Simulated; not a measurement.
Reactions of CH₆AlGa (`[AlH2][CH2][GaH2]`).

Program: an electronic-structure code. Geometries: PBE0-D4/def2-TZVP. ΔE: electronic, gas phase. CCSD(T)/CBS adds triple-zeta CCSD(T) − MP2 to the extrapolated MP2 energy (def2 sets, frozen cores). This one scheme is used for every species. Double bonds are as drawn, so ΔE can hold a change between cis and trans. def2 core potentials past Kr. For Ga, Ge, In, Se outer-core shells are correlated without core-valence functions, which leaves a few kJ/mol of doubt a bond. Scalar relativity is left out up to krypton. Each species was taken in one conformer, which may not be the lowest. Close contacts that the SMILES don't draw, and that count in the energies: Cl···Al 2.53 Å in `[AlH2][CH2]C(Cl)Cl`.

| reaction | CCSD(T)/CBS(def2) (eV) |
| --- | --- |
| `[AlH2][CH2][GaH2]` + H₂ → `[CH3][GaH2]` + `[AlH3]` | ? |
| `[AlH2][CH2][GaH2]` + `N=CO` → `O/C=[N]/[GaH2]` + `[CH3][AlH2]` | ? |
| `[AlH2][CH2][GaH2]` + CH₃NH₂ → `C[NH][AlH2]` + `[CH3][GaH2]` | -0.77 |
| `[AlH2][CH2][GaH2]` + `CB(N)F` → `C[B](N)[GaH2]` + `F[CH2][AlH2]` | 3.08 |
| `[AlH2][CH2][GaH2]` + `C[Se][InH2]` → `C[Se][GaH2]` + `[AlH2][CH2][InH2]` | 0.13 |
| `[AlH2][CH2][GaH2]` + `CC(Cl)Cl` → `[CH3][GaH2]` + `[AlH2][CH2]C(Cl)Cl` | 0.14 |
| `[AlH2][CH2][GaH2]` + `N=C[SiH3]` → `[AlH2]/[N]=C\[SiH3]` + `[CH3][GaH2]` | -0.59 |
| `[AlH2][CH2][GaH2]` + CH₃OH → `CO[CH2][GaH2]` + `[AlH3]` | 1.34 |
| `[AlH2][CH2][GaH2]` + `[AlH2][S][SiH3]` → `[AlH2][S][AlH2]` + `[SiH3][CH2][GaH2]` | ? |
| `[AlH2][CH2][GaH2]` + `[OH][GeH]([F])[SiH3]` → `[F][GeH]([AlH2])[SiH3]` + `O[CH2][GaH2]` | 1.69 |

Task: Fill in the missing values. (Best estimate.)

Result: Computed: `[AlH2][CH2][GaH2]` + H₂ → `[CH3][GaH2]` + `[AlH3]`: +0.10 eV; `[AlH2][CH2][GaH2]` + `N=CO` → `O/C=[N]/[GaH2]` + `[CH3][AlH2]`: -0.22 eV; `[AlH2][CH2][GaH2]` + `[AlH2][S][SiH3]` → `[AlH2][S][AlH2]` + `[SiH3][CH2][GaH2]`: -0.53 eV.

Largest T1 diagnostic: 0.016, for `O/C=[N]/[GaH2]`.

Wall times of runs on species here (2 to 11 atoms): PBE0-D4/def2-TZVP relaxation (27 runs), 0.15 s to 6.5 min each; PBE0-D4/def2-TZVP vibrational analysis (25 runs), 0.15 s to 7.5 min each. They ran on 2 to 4 threads of various AMD EPYC, Arm Neoverse and Intel Xeon processors (where recorded). Some hosts were shared, so the times are rough. The program was a development build.
